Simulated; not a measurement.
Results of a calculation; reference values are marked as such.
Correlation energies from several functionals, in hartree. Species: Rf3+ [Rn] 5f14 7s1; Ce40+ [Ar]. Code: a radial shooting solver on a logarithmic mesh with Libxc functionals. Model: non-relativistic Kohn-Sham, exchange-only B88, spin-polarised, spherical densities, point nucleus. Every spin shell is full or empty, so the densities are truly spherical. Functionals are evaluated on that one density, not self-consistently.

[
 {"functional": "PW92", "Rf3+": "-11.072", "Ce40+": "-2.2056"},
 {"functional": "PZ", "Rf3+": "-11.086", "Ce40+": "-2.2116"},
 {"functional": "Wigner", "Rf3+": "-5.4866", "Ce40+": "-0.99903"},
 {"functional": "Chachiyo", "Rf3+": "-10.963", "Ce40+": "-2.1897"},
 {"functional": "PBE", "Rf3+": "-6.6642", "Ce40+": "-0.88741"},
 {"functional": "LYP", "Rf3+": "-5.6721", "Ce40+": "-0.93844"},
 {"functional": "P86", "Rf3+": "-7.4543", "Ce40+": "-1.2876"},
 {"functional": "PW91", "Rf3+": "-7.1299", "Ce40+": "-1.0428"},
 {"functional": "OP (B88)", "Rf3+": "-5.5961", "Ce40+": "-0.94612"},
 {"functional": "revTPSS", "Rf3+": "-6.7032", "Ce40+": "-0.90202"},
 {"functional": "SCAN", "Rf3+": "-6.7314", "Ce40+": "-0.89008"},
 {"functional": "r2SCAN", "Rf3+": "-6.7328", "Ce40+": "-0.89838"},
 {"functional": "B95", "Rf3+": "-8.3668", "Ce40+": "-1.3431"},
 {"functional": "Tao-Mo", "Rf3+": "-6.5475", "Ce40+": "-0.83752"}
]

Of two timed runs behind this, the shorter needed 0.1 s of wall time and the longer 0.34 s, on one thread (processor not recorded).
